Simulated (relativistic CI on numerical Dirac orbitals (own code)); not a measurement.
## Forbidden transitions in Cf⁷⁴⁺

Computed by Dirac-Coulomb-Breit CI, orbitals from a KLI potential per configuration, a model potential for QED, unscaled Slater integrals (own radial code, finite nucleus).

Configurations in the expansion (outside the closed core [Ne]): 3s2 3p6 3d6, 3s2 3p5 3d7, 3s2 3p4 3d8, 3s 3p6 3d7, 3p6 3d8, 3s 3p5 3d8, 3s2 3p6 3d5 4s, 3s2 3p6 3d5 4p, 3s2 3p4 3d7 4s, 3s2 3p6 3d5 4d, 3s2 3p5 3d6 4s, 3s2 3p4 3d7 4p, 3s2 3p6 3d5 4f, 3s2 3p4 3d7 4d, 3s2 3p5 3d6 4p, 3s 3p5 3d7 4s, 3s2 3p6 3d4 4s2, 3s2 3p5 3d6 4d, 3s 3p6 3d6 4s, 3s2 3p6 3d5 5s, 3s2 3p5 3d5 4s2, 3p6 3d7 4s, 3p6 3d7 4d, 3s 3p6 3d5 4s2. Levels of other configurations are missing.

| λ vac (nm) | Lower | Upper | Type | A (s⁻¹) | log gf |
| --- | --- | --- | --- | --- | --- |
| 4.2902 | 3s2 3p6 3d6 5D_3 [19] | 3s2 3p6 3d6 3F_3 [44] | M1 | 1.28e+08 | -3.61 |
| 4.3442 | 3s2 3p6 3d6 5D_3 [19] | 3s2 3p6 3d6 3P_2 [43] | M1 | 1.34e+08 | -3.72 |
| 4.4177 | 3s2 3p6 3d6 3H_4 [18] | 3s2 3p6 3d6 1G_4 [40] | M1 | 2.00e+08 | -3.28 |
| 4.4296 | 3s2 3p6 3d6 3F_4 [1] | 3s2 3p6 3d6 3D_3 [10] | M1 | 4.11e+07 | -4.07 |
| 4.4360 | 3s2 3p6 3d6 3G_5 [8] | 3s2 3p6 3d6 1G_4 [24] | M1 | 9.66e+07 | -3.59 |
| 4.5080 | 3s2 3p6 3d6 3H_5 [20] | 3s2 3p6 3d6 1G_4 [40] | M1 | 1.24e+08 | -3.47 |
| 4.5258 | 3s2 3p6 3d6 5D_4 [4] | 3s2 3p6 3d6 5D_3 [19] | M1 | 9.98e+07 | -3.67 |
| 4.5321 | 3s2 3p6 3d6 5D_3 [5] | 3s2 3p6 3d6 5D_3 [19] | M1 | 1.24e+08 | -3.57 |
| 4.5376 | 3s2 3p6 3d6 1G_4 [12] | 3s2 3p6 3d6 3F_4 [27] | M1 | 5.72e+07 | -3.80 |
| 4.5651 | 3s2 3p6 3d6 5D_2 [16] | 3s2 3p6 3d6 3P_1 [37] | M1 | 4.64e+08 | -3.36 |
| 4.5764 | 3s2 3p6 3d6 3F_2 [9] | 3s2 3p6 3d6 3F_2 [25] | M1 | 8.22e+07 | -3.89 |
| 4.5889 | 3s2 3p6 3d6 3F_3 [14] | 3s2 3p6 3d6 3F_4 [27] | M1 | 7.34e+07 | -3.68 |
| 4.6074 | 3s2 3p6 3d6 5D_4 [4] | 3s2 3p6 3d6 3H_4 [18] | M1 | 2.45e+08 | -3.15 |
| 4.6177 | 3s2 3p6 3d6 3H_6 [7] | 3s2 3p6 3d6 1I_6 [21] | M1 | 7.29e+07 | -3.52 |
| 4.6350 | 3s2 3p6 3d6 3G_5 [8] | 3s2 3p6 3d6 1I_6 [21] | M1 | 3.05e+07 | -3.89 |
| 4.6646 | 3s2 3p6 3d6 3F_4 [1] | 3s2 3p6 3d6 3G_5 [8] | M1 | 3.83e+07 | -3.86 |
| 4.6721 | 3s2 3p6 3d6 3H_6 [7] | 3s2 3p6 3d6 3H_5 [20] | M1 | 1.00e+08 | -3.44 |
| 4.6763 | 3s2 3p6 3d6 3P_2 [2] | 3s2 3p6 3d6 3F_2 [9] | M1 | 1.11e+08 | -3.74 |
| 4.6898 | 3s2 3p6 3d6 3G_5 [8] | 3s2 3p6 3d6 3H_5 [20] | M1 | 4.95e+07 | -3.75 |
| 4.6943 | 3s2 3p6 3d6 3F_2 [9] | 3s2 3p6 3d6 3F_3 [22] | M1 | 5.24e+07 | -3.92 |
| 4.7248 | 3s2 3p6 3d6 5D_3 [5] | 3s2 3p6 3d6 5D_2 [16] | M1 | 3.00e+08 | -3.30 |
| 4.7308 | 3s2 3p6 3d6 3D_3 [10] | 3s2 3p6 3d6 3F_3 [22] | M1 | 8.42e+07 | -3.70 |
| 4.7531 | 3s2 3p6 3d6 3P_0 [3] | 3s2 3p6 3d6 3P_1 [13] | M1 | 8.36e+07 | -4.07 |
| 4.7917 | 3s2 3p6 3d6 3G_5 [8] | 3s2 3p6 3d6 3H_4 [18] | M1 | 4.54e+07 | -3.85 |
| 4.8004 | 3s2 3p6 3d6 5D_1 [6] | 3s2 3p6 3d6 5D_0 [17] | M1 | 4.45e+08 | -3.81 |
| 4.8463 | 3s2 3p6 3d6 3F_4 [1] | 3s2 3p6 3d6 5D_3 [5] | M1 | 1.57e+08 | -3.41 |
| 4.8536 | 3s2 3p6 3d6 3F_4 [1] | 3s2 3p6 3d6 5D_4 [4] | M1 | 1.81e+08 | -3.24 |
| 4.8688 | 3s2 3p6 3d6 5D_1 [6] | 3s2 3p6 3d6 5D_2 [16] | M1 | 9.70e+07 | -3.76 |
| 4.9421 | 3s2 3p6 3d6 3P_2 [2] | 3s2 3p6 3d6 5D_1 [6] | M1 | 2.12e+08 | -3.63 |
| 5.0999 | 3s2 3p6 3d6 3P_2 [2] | 3s2 3p6 3d6 5D_3 [5] | M1 | 5.57e+07 | -3.82 |

Terms are leading LS components. Brackets give the number of a level in order of energy, since labels repeat. The list gives strong lines, with weight on those to low levels, among the lowest 400 of 9930 levels, so that lines to higher ones, which can be the strongest, are missing. Levels whose partners in the same complex of configurations lie outside the list can be far off, and so can their lines. Rates are taken at the computed energies, electric ones in the length gauge.

At this charge energies of transitions that change n are usually good to better than 1 %, and those within a shell (Δn = 0) to a few per cent.

LS names give the leading component of a level, which can be under half, so a name can repeat, a term be missing and a line seem to break the LS rules.

Time and hardware: the calculation behind this took 19 s of wall time on one thread (processor not recorded).
